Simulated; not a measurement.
The numbers below are computed, except where a source is named.
Ra61+, configuration [Ar] 3d9. Level of theory: scalar-relativistic Kohn-Sham, PBE, spin-unpolarised, spherical densities, finite nucleus; Fermi nuclear charge, rms radius 5.7211 fm (a radial shooting solver on a logarithmic mesh with Libxc functionals).

Local quantities along the radius. ELF = 1/(1 + alpha^2) is the electron localisation function; alpha = (tau - tau_W)/tau_unif compares the Pauli kinetic energy density with that of the uniform gas. tau is taken from the large components.

```
   r/bohr * ELF (the largest magnitude, 1, reaches the edge; | marks zero)
0.0009127 |                                                      *
  0.00116 |                                                      *
 0.001463 |                                                      *
  0.00186 |                                                      *
 0.002346 |                                                      *
 0.002982 |                                                      *
 0.003761 |                                                      *
 0.004781 |                                                      *
 0.006078 |                                                     *
 0.007665 |                                                    *
 0.009744 |                                                 *
  0.01229 |                                         *
  0.01562 |                          *
   0.0197 |                  *
  0.02504 |                    *
  0.03158 |                               *
  0.04015 |                                        *
  0.05104 |                                       *
  0.06437 |                            *
  0.08183 |                 *
   0.1032 |                        *
   0.1312 |                                       *
   0.1654 |                                           *
   0.2103 |                                      *
   0.2652 |                    *
   0.3372 |  *
   0.4286 *
   0.5406 *
```

On this mesh the ELF has minima near r = 0.022, 0.082 bohr, which separate the shells, and maxima near 0.045 (0.76), 0.17 (0.80).

Timing: the calculation behind this needed 0.08 s of wall time on one thread of AMD EPYC 7R43. The host was shared with other jobs, which can slow a run.
